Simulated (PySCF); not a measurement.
Isomers of C5H8F3OP.

All values: PBE0/pcSseg-1 (PySCF) at GFN2-xTB geometries, gas phase, one conformer each.

(1) Rank by the highest Hirshfeld charge on any atom, lowest value first.
A. `[CH3:1]/[CH:2]=[CH:3]/[P@@:4]([CH3:5])(=[O:6])[C:7]([F:8])([F:9])[F:10]` with C2–C3–P4–C5 -133°
B. `[O:1]=[P:2]1([CH2:3][CH2:4][C:5]([F:6])([F:7])[F:8])[CH2:9][CH2:10]1` with O1–P2–C3–C4 47°, P2–C3–C4–C5 67°
C. `[CH2:1]=[CH:2][CH2:3][P@:4]([CH3:5])(=[O:6])[C:7]([F:8])([F:9])[F:10]` with C1–C2–C3–P4 -121°, C2–C3–P4–C5 70°
D. `[CH3:1][P@@:2]1(=[O:3])[CH2:4][CH2:5][C@H:6]1[C:7]([F:8])([F:9])[F:10]` with C1–P2–C4–C5 93°, P2–C4–C5–C6 16°, C4–C5–C6–C7 -138°, C1–P2–C6–C5 -94°
E. `[F:1][C:2]([F:3])([F:4])[P:5]1[CH2:6][CH2:7][O:8][CH2:9][CH2:10]1` with C2–P5–C6–C7 156°, P5–C6–C7–O8 -66°, C6–C7–O8–C9 66°, C7–O8–C9–C10 -66°
F. `[CH3:1][O:2][CH2:3][P:4]([CH3:5])[C:6]([F:7])=[C:8]([F:9])[F:10]` with C1–O2–C3–P4 -178°, O2–C3–P4–C5 -55°, C3–P4–C6–F7 -136°

(2) Rank by HOMO energy, highest first.
A. `[CH3:1][CH2:2][C@@H:3]1[C@H:4]([C:5]([F:6])([F:7])[F:8])[P@H:9]1=[O:10]` with C1–C2–C3–C4 -84°
B. `[O:1]=[P:2]1([CH2:3][CH2:4][C:5]([F:6])([F:7])[F:8])[CH2:9][CH2:10]1` with O1–P2–C3–C4 47°, P2–C3–C4–C5 67°
C. `[O:1]=[P@@H:2]1[CH2:3][CH2:4][CH2:5][C@H:6]1[C:7]([F:8])([F:9])[F:10]` with O1–P2–C3–C4 -148°, P2–C3–C4–C5 44°, C3–C4–C5–C6 -46°, C4–C5–C6–C7 -94°
D. `[CH3:1]/[CH:2]=[CH:3]/[P@@:4]([CH3:5])(=[O:6])[C:7]([F:8])([F:9])[F:10]` with C2–C3–P4–C5 -133°
E. `[CH3:1][O:2][CH2:3][P:4]([CH3:5])[C:6]([F:7])=[C:8]([F:9])[F:10]` with C1–O2–C3–P4 -178°, O2–C3–P4–C5 -55°, C3–P4–C6–F7 -136°

(3) Rank by the lowest Hirshfeld charge on any atom, highest value first.
A. `[O:1]=[P@@H:2]1[CH2:3][CH2:4][CH2:5][C@H:6]1[C:7]([F:8])([F:9])[F:10]` with O1–P2–C3–C4 -148°, P2–C3–C4–C5 44°, C3–C4–C5–C6 -46°, C4–C5–C6–C7 -94°
B. `[CH2:1]=[CH:2][CH2:3][P@:4]([CH3:5])(=[O:6])[C:7]([F:8])([F:9])[F:10]` with C1–C2–C3–P4 -121°, C2–C3–P4–C5 70°
C. `[F:1][C:2]([F:3])([F:4])[P:5]1[CH2:6][CH2:7][O:8][CH2:9][CH2:10]1` with C2–P5–C6–C7 156°, P5–C6–C7–O8 -66°, C6–C7–O8–C9 66°, C7–O8–C9–C10 -66°
D. `[CH2:1]=[CH:2][P@@:3](=[O:4])([CH2:5][CH3:6])[C:7]([F:8])([F:9])[F:10]` with C1–C2–P3–O4 -1°, C2–P3–C5–C6 -178°
E. `[CH3:1][O:2][CH2:3][P:4]([CH3:5])[C:6]([F:7])=[C:8]([F:9])[F:10]` with C1–O2–C3–P4 -178°, O2–C3–P4–C5 -55°, C3–P4–C6–F7 -136°

## Answers

(1) F (+0.145 e), E (+0.209 e), B (+0.394 e), A (+0.405 e), C (+0.416 e), D (+0.437 e).

(2) E (-6.61 eV), B (-7.17 eV), A (-7.65 eV), C (-7.94 eV), D (-8.19 eV).

(3) C (-0.144 e), E (-0.170 e), D (-0.375 e), B (-0.388 e), A (-0.400 e).

All values together:

```tsv
SMILES	μ (D)	HOMO (eV)	LUMO (eV)	lowest IAO charge (e)	highest IAO charge (e)	lowest Hirshfeld charge (e)	highest Hirshfeld charge (e)
C[P@]1(=O)C[C@H](C(F)(F)F)C1	1.69	-7.85	0.76	-0.899 (O)	+1.516 (P)	-0.402 (O)	+0.442 (P)
C=CC[P@](C)(=O)C(F)(F)F	4.16	-7.87	-0.41	-0.900 (O)	+1.500 (P)	-0.388 (O)	+0.416 (P)
FC(F)(F)P1CCOCC1	1.79	-7.60	0.16	-0.465 (C)	+0.628 (C)	-0.144 (O)	+0.209 (C)
O=P1(CCC(F)(F)F)CC1	3.96	-7.17	0.78	-0.890 (O)	+1.466 (P)	-0.389 (O)	+0.394 (P)
COCP(C)C(F)=C(F)F	3.05	-6.61	0.16	-0.610 (C)	+0.513 (P)	-0.170 (C)	+0.145 (P)
C/C=C/[P@@](C)(=O)C(F)(F)F	4.42	-8.19	-0.89	-0.903 (O)	+1.507 (P)	-0.385 (O)	+0.405 (P)
CC[C@@H]1[C@H](C(F)(F)F)[P@H]1=O	3.01	-7.65	0.41	-0.868 (O)	+1.357 (P)	-0.379 (O)	+0.400 (P)
C[P@@]1(=O)CC[C@H]1C(F)(F)F	3.72	-7.95	0.81	-0.888 (O)	+1.512 (P)	-0.395 (O)	+0.437 (P)
O=[P@@H]1CC[C@H](C(F)(F)F)C1	3.44	-7.92	0.48	-0.905 (O)	+1.406 (P)	-0.403 (O)	+0.421 (P)
C[C@H]1C[P@](=O)(C(F)(F)F)C1	4.62	-8.23	0.55	-0.864 (O)	+1.467 (P)	-0.380 (O)	+0.406 (P)
O=[P@@H]1CCC[C@H]1C(F)(F)F	4.23	-7.94	0.62	-0.902 (O)	+1.401 (P)	-0.400 (O)	+0.405 (P)
C=C[P@@](=O)(CC)C(F)(F)F	3.94	-8.27	-1.10	-0.898 (O)	+1.485 (P)	-0.375 (O)	+0.410 (P)
```

Conformers: `[CH2:1]=[CH:2][CH2:3][P@:4]([CH3:5])(=[O:6])[C:7]([F:8])([F:9])[F:10]` with C1–C2–C3–P4 -121°, C2–C3–P4–C5 70°; `[F:1][C:2]([F:3])([F:4])[P:5]1[CH2:6][CH2:7][O:8][CH2:9][CH2:10]1` with C2–P5–C6–C7 156°, P5–C6–C7–O8 -66°, C6–C7–O8–C9 66°, C7–O8–C9–C10 -66°; `[O:1]=[P:2]1([CH2:3][CH2:4][C:5]([F:6])([F:7])[F:8])[CH2:9][CH2:10]1` with O1–P2–C3–C4 47°, P2–C3–C4–C5 67°; `[CH3:1][O:2][CH2:3][P:4]([CH3:5])[C:6]([F:7])=[C:8]([F:9])[F:10]` with C1–O2–C3–P4 -178°, O2–C3–P4–C5 -55°, C3–P4–C6–F7 -136°; `[CH3:1]/[CH:2]=[CH:3]/[P@@:4]([CH3:5])(=[O:6])[C:7]([F:8])([F:9])[F:10]` with C2–C3–P4–C5 -133°; `[CH3:1][CH2:2][C@@H:3]1[C@H:4]([C:5]([F:6])([F:7])[F:8])[P@H:9]1=[O:10]` with C1–C2–C3–C4 -84°; `[CH3:1][P@@:2]1(=[O:3])[CH2:4][CH2:5][C@H:6]1[C:7]([F:8])([F:9])[F:10]` with C1–P2–C4–C5 93°, P2–C4–C5–C6 16°, C4–C5–C6–C7 -138°, C1–P2–C6–C5 -94°; `[O:1]=[P@@H:2]1[CH2:3][CH2:4][C@H:5]([C:6]([F:7])([F:8])[F:9])[CH2:10]1` with O1–P2–C3–C4 -113°, P2–C3–C4–C5 -36°, C3–C4–C5–C6 173°, C4–C5–C10–P2 -40°; `[CH3:1][C@H:2]1[CH2:3][P@:4](=[O:5])([C:6]([F:7])([F:8])[F:9])[CH2:10]1` with C1–C2–C3–P4 136°, C2–C3–P4–O5 -138°, C3–P4–C10–C2 12°, C1–C2–C10–P4 -136°; `[O:1]=[P@@H:2]1[CH2:3][CH2:4][CH2:5][C@H:6]1[C:7]([F:8])([F:9])[F:10]` with O1–P2–C3–C4 -148°, P2–C3–C4–C5 44°, C3–C4–C5–C6 -46°, C4–C5–C6–C7 -94°; `[CH2:1]=[CH:2][P@@:3](=[O:4])([CH2:5][CH3:6])[C:7]([F:8])([F:9])[F:10]` with C1–C2–P3–O4 -1°, C2–P3–C5–C6 -178°.

Timing: 12 timed runs behind this (PBE0/pcSseg-1 NMR shielding; inputs of 18 atoms) took 23 s to 2.1 min of wall time each (median 44 s), on one thread of various AMD EPYC, Arm Neoverse and Intel Xeon processors (where recorded). Some hosts were shared with other jobs, which can slow a run.
